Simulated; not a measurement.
The numbers below are computed, except where a source is named.
Exchange energies: the exact (Fock) value of the Kohn-Sham orbitals and density-functional approximations, in hartree. Species: Tb4+ [Xe] 4f7; Rf2+ [Rn] 5f14 7s2; Te+ [Kr] 4d10 5s2 5p3. Code: a radial shooting solver on a logarithmic mesh with Libxc functionals. Model: non-relativistic Kohn-Sham, exchange-only PBE, spin-polarised, spherical densities, point nucleus. Every spin shell is full or empty, so the densities are truly spherical. Functionals are evaluated on that one density, not self-consistently.

| functional | Tb4+ | Rf2+ | Te+ |
|---|---|---|---|
| exact | -241.346 | -527.392 | -168.543 |
| LDA | -231.19 | -509.74 | -160.47 |
| B88 | -241.66 | -527.80 | -168.56 |
| PW91 | -241.60 | -527.72 | -168.51 |
| PW86 | -240.82 | -525.04 | -168.17 |
| WC | -239.78 | -524.60 | -167.10 |
| G96 | -242.55 | -530.04 | -169.12 |
| EV93 | -240.51 | -524.53 | -167.98 |
| revTPSS | -239.31 | -522.85 | -166.97 |
| r2SCAN | -241.13 | -526.21 | -168.35 |
| Tao-Mo | -239.52 | -523.16 | -167.16 |

Timing: 3 timed runs behind this needed 0.15 to 0.23 s of wall time each, on one thread (processor not recorded).
